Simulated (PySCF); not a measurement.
BF2, charge +1, singlet, geometry from GFN2-xTB (a state made from the parent by changing its charge); PySCF with CCSD(T)/6-31G**.

Input for PySCF:
```python
from pyscf import gto, scf, cc

mol = gto.M(
    atom='''
F    -0.00000000   -0.00000000   -1.21895791
B     0.00000000    0.00000000    0.00000000
F     0.00000000    0.00000000    1.21895791
''',
    basis='6-31g**',
    charge=1,
    verbose=4,
)

mf = scf.RHF(mol)
mf.kernel()

mycc = cc.CCSD(mf)
mycc.kernel()
et = mycc.ccsd_t()
print('E(CCSD(T)) = %.10f' % (mycc.e_tot + et))
```

What the program printed (banner, timings and long lists left out):

```
PySCF version 2.14.0

[INPUT] verbose = 4
[INPUT] num. atoms = 3
[INPUT] num. electrons = 22
[INPUT] charge = 1
[INPUT] spin (= nelec alpha-beta = 2S) = 0
[INPUT] symmetry False subgroup None
[INPUT] Mole.unit = angstrom
[INPUT] Symbol           X                Y                Z      unit          X                Y                Z       unit  Magmom
[INPUT]  1 F      0.000000000000   0.000000000000  -1.218957910000 AA    0.000000000000   0.000000000000  -2.303496607272 Bohr   0.0
[INPUT]  2 B      0.000000000000   0.000000000000   0.000000000000 AA    0.000000000000   0.000000000000   0.000000000000 Bohr   0.0
[INPUT]  3 F      0.000000000000   0.000000000000   1.218957910000 AA    0.000000000000   0.000000000000   2.303496607272 Bohr   0.0

nuclear repulsion = 56.6530029121842
number of shells = 18
number of NR pGTOs = 81
number of NR cGTOs = 42
basis = 6-31g**
ecp = {}

******** <class 'pyscf.scf.hf.RHF'> ********
method = RHF
initial guess = minao
damping factor = 0
level_shift factor = 0
DIIS = <class 'pyscf.scf.diis.CDIIS'>
diis_start_cycle = 1
diis_space = 8
diis_damp = 0
SCF conv_tol = 1e-09
SCF conv_tol_grad = None
SCF max_cycles = 50
direct_scf = True
direct_scf_tol = 1e-13
Set gradient conv threshold to 3.16228e-05
Initial guess from minao.
init E= -224.091872975422
  HOMO = -0.714782508103078  LUMO = 0.00996172011858931  gap/eV = 19.72129
cycle= 1 E= -223.214907554783  delta_E= 0.877  |g|= 0.631  |ddm|= 1.88
  HOMO = -1.03375892046953  LUMO = -0.193627046553496  gap/eV = 22.86115
cycle= 2 E= -223.295476307543  delta_E= -0.0806  |g|= 0.262  |ddm|= 0.612
  HOMO = -1.06195927420934  LUMO = -0.156543287386503  gap/eV = 24.63762
cycle= 3 E= -223.306218483728  delta_E= -0.0107  |g|= 0.0682  |ddm|= 0.154
  HOMO = -1.03961692647408  LUMO = -0.145600308483516  gap/eV = 24.32743
cycle= 4 E= -223.306967582846  delta_E= -0.000749  |g|= 0.00791  |ddm|= 0.0349
  HOMO = -1.03977406085875  LUMO = -0.146331241355118  gap/eV = 24.31182
cycle= 5 E= -223.307001063743  delta_E= -3.35e-05  |g|= 0.0021  |ddm|= 0.0106
  HOMO = -1.0396516910041  LUMO = -0.146573801725344  gap/eV = 24.30189
cycle= 6 E= -223.307003717276  delta_E= -2.65e-06  |g|= 0.000359  |ddm|= 0.00315
  HOMO = -1.03963234771802  LUMO = -0.146559331365776  gap/eV = 24.30175
cycle= 7 E= -223.30700377701  delta_E= -5.97e-08  |g|= 4.07e-05  |ddm|= 0.000483
  HOMO = -1.03963247403745  LUMO = -0.146558712797201  gap/eV = 24.30177
cycle= 8 E= -223.307003777395  delta_E= -3.85e-10  |g|= 3.54e-06  |ddm|= 4.41e-05
  HOMO = -1.03963234897646  LUMO = -0.146558340633467  gap/eV = 24.30178
Extra cycle  E= -223.307003777399  delta_E= -4.55e-12  |g|= 1.2e-06  |ddm|= 4.23e-06
converged SCF energy = -223.307003777399

******** <class 'pyscf.cc.ccsd.CCSD'> ********
CC2 = 0
CCSD nocc = 11, nmo = 42
max_cycle = 50
direct = 0
conv_tol = 1e-07
conv_tol_normt = 1e-05
diis_space = 6
diis_start_cycle = 0
diis_start_energy_diff = 1e+09
Init t2, MP2 energy = -223.710870273232  E_corr(MP2) -0.403866495832477
Init E_corr(CCSD) = -0.403866495832821
cycle = 1  E_corr(CCSD) = -0.392596927322261  dE = 0.0112695685  norm(t1,t2) = 0.0651675
cycle = 2  E_corr(CCSD) = -0.404931458628694  dE = -0.0123345313  norm(t1,t2) = 0.0189684
cycle = 3  E_corr(CCSD) = -0.404038664700809  dE = 0.000892793928  norm(t1,t2) = 0.0113663
cycle = 4  E_corr(CCSD) = -0.405590585594652  dE = -0.00155192089  norm(t1,t2) = 0.00417071
cycle = 5  E_corr(CCSD) = -0.405534936129118  dE = 5.56494655e-05  norm(t1,t2) = 0.000362556
cycle = 6  E_corr(CCSD) = -0.40550198186239  dE = 3.29542667e-05  norm(t1,t2) = 0.000137928
cycle = 7  E_corr(CCSD) = -0.405500444259834  dE = 1.53760256e-06  norm(t1,t2) = 2.85752e-05
cycle = 8  E_corr(CCSD) = -0.405501135364837  dE = -6.91105002e-07  norm(t1,t2) = 9.15243e-06
cycle = 9  E_corr(CCSD) = -0.405501320045756  dE = -1.8468092e-07  norm(t1,t2) = 2.3529e-06
cycle = 10  E_corr(CCSD) = -0.405501235174957  dE = 8.48707997e-08  norm(t1,t2) = 7.7865e-07
CCSD converged
E(CCSD) = -223.7125050125741  E_corr = -0.4055012351749566
CCSD(T) correction = -0.00933765460634333
E(CCSD(T)) = -223.7218426672
```
